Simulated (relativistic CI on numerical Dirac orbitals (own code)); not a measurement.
**Level scheme of Lv C**

Method of calculation: Dirac-Coulomb-Breit CI, orbitals from a KLI potential per configuration, QED by a radiative potential, unscaled Slater integrals (own radial code, finite nucleus).

Configuration list (outside the closed core [Ne]): 3s2 3p5, 3s2 3p4 3d, 3s 3p6, 3s 3p5 3d, 3s 3p4 3d2, 3p6 3d, 3s2 3p4 4s, 3s2 3p3 3d 4p, 3s2 3p4 4p, 3s 3p4 3d 4s, 3s2 3p4 4d, 3s2 3p4 4f, 3p6 4s, 3s2 3p3 3d 4s, 3s2 3p2 3d2 4s, 3s 3p3 3d2 4s, 3s2 3p2 3d 4s2, 3s2 3p2 3d 4s 4p, 3s2 3p2 3d 4s 4d. Double excitations out of closed p, d and f shells are left out; levels of such configurations are missing from the list, as are those of other unlisted configurations, and high levels can miss mixing partners.

The lowest level is 3s2 3p5 2P°_3/2, with 100 % of that term; Hund's rules for 3s2 3p5 give 2P° with J = 3/2, in agreement.

```tsv
No.	Configuration	Term	J	E (Ry)	%	Landé g
1	3s2 3p5	2P°	3/2	0.000	100	1.296
2	3p4(1D) 3d	2D	3/2	31.037	34	1.153
3	3p4(3P) 3d	4D	5/2	31.917	30	1.110
4	3p4(3P) 3d	2F	7/2	31.950	38	1.069
5	3p4(3P) 3d	4P	1/2	32.066	54	1.798
6	3p4(1S) 3d	2D	3/2	34.941	66	0.798
7	3p4(1D) 3d	2F	7/2	76.963	50	1.220
8	3p4(3P) 3d	4F	9/2	77.108	67	1.225
9	3p4(3P) 3d	2P	1/2	78.585	65	1.031
10	3p4(1S) 3d	2D	5/2	81.142	56	1.181
11	3p4(3P) 3d	2P	3/2	82.105	46	1.184
12	3p4(3P) 3d	2D	5/2	82.670	66	1.185
13	3s2 3p5	2P°	1/2	266.523	100	0.607
14	3s 3p6	2S	1/2	293.568	63	1.615
15	3p4(3P) 3d	4D	1/2	296.106	69	0.447
16	3p4(3P) 3d	4F	3/2	297.123	38	0.856
17	3p4(1D) 3d	2G	7/2	297.731	60	0.969
18	3p4(3P) 3d	4F	5/2	297.820	50	0.946
19	3p4(3P) 3d	2D	5/2	302.626	40	1.091
20	3p4(1D) 3d	2D	3/2	303.234	35	1.170
21	3p4(1D) 3d	2P	1/2	304.887	32	1.693
22	3s 3p5 3d	4P°	1/2	324.952	86	2.263
23	3s 3p5 3d	4P°	3/2	326.396	43	1.334
24	3s 3p5 3d	2F°	7/2	327.044	50	1.164
25	3s 3p5 3d	4D°	5/2	327.052	39	1.171
26	3s 3p5 3d	2P°	1/2	331.439	70	0.450
27	3s 3p5 3d	2F°	5/2	331.462	63	0.948
28	3s 3p5 3d	2D°	3/2	332.063	58	0.875
29	3p4(3P) 3d	4D	7/2	342.416	48	1.280
30	3p4(3P) 3d	2P	3/2	343.650	50	1.284
31	3p4(1D) 3d	2G	9/2	343.812	67	1.147
32	3p4(3P) 3d	2F	5/2	344.152	45	1.081
33	3p4(1D) 3d	2D	5/2	344.926	45	1.269
34	3p4(1D) 3d	2F	7/2	345.855	72	1.119
35	3p4(3P) 3d	2D	3/2	349.244	61	0.897
36	3p4(3P) 3d	2P	1/2	349.720	57	1.185
37	3s 3p4(3P)<4P> 3d2(3F)	6D	1/2	355.273	41	2.389
38	3s 3p4(3P)<4P> 3d2(3F)	6D	3/2	356.252	28	1.342
39	3s 3p4 3d2	4F	5/2	356.633	20	1.180
40	3s 3p4(3P)<4P> 3d2(3F)	4F	7/2	356.704	21	1.152
41	3s 3p4(3P)<4P> 3d2(3F)	2G	9/2	357.667	24	1.141
42	3s 3p4(3P)<4P> 3d2(1S)	4P	5/2	360.127	31	1.399
43	3s 3p4(1S)<2S> 3d2(3F)	4F	3/2	361.153	57	0.526
44	3s 3p4(3P)<2P> 3d2(3F)	4D	1/2	362.627	47	0.474
45	3s 3p4(3P)<2P> 3d2(3F)	2G	7/2	362.910	32	0.944
```

Energies count from the lowest computed level; ° marks odd parity. Percentages are summed over parent terms; the parents shown are those of the largest component, closed shells are left out there, and <> holds an intermediate term.

The mean weight of the leading LS term, summed over parents, in these 45 levels is 51 %, and that of the leading jj configuration (from the same eigenvectors) 98 %, so jj coupling describes them better and the LS labels are nominal.

At this charge energies of transitions that change n are usually good to better than 1 %, and those within a shell (Δn = 0) to a few per cent.

LS names give the leading component of a level, which can be under half, so a name can repeat, a term be missing and a line seem to break the LS rules.

Cost: the run behind this took 1.2 s on one thread of Arm Neoverse V2. The host was shared with other jobs, which can slow a run.
